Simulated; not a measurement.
Results of a calculation; reference values are marked as such.
Task: Coulomb parameter of the 3d shell of the iron ion Fe3+ in the model configuration [Ar] 3d4 4s1, as a second difference U = [E(n + 0.5) + E(n - 0.5) - 2 E(n)] / (0.5)^2 with all orbitals relaxed. "Bare": the charge of the atom changes with n. "Screened": the 4s shell takes up the change at fixed total charge, which measures U(3d,3d) + U(4s,4s) - 2 U(3d,4s). Code: a radial shooting solver on a logarithmic mesh with Libxc functionals. Model: scalar-relativistic Kohn-Sham, PBEsol, spin-unpolarised, spherical densities, point nucleus. Estimate both.

Result: U(bare) = 20.067 eV, U(screened by 4s) = 4.963 eV, against the Slater integral F0(3d,3d) = 26.692 eV with frozen orbitals.

Timing: 5 timed runs behind this took 0.09 to 0.11 s of wall time each (median 0.1 s), on one thread (processor not recorded).
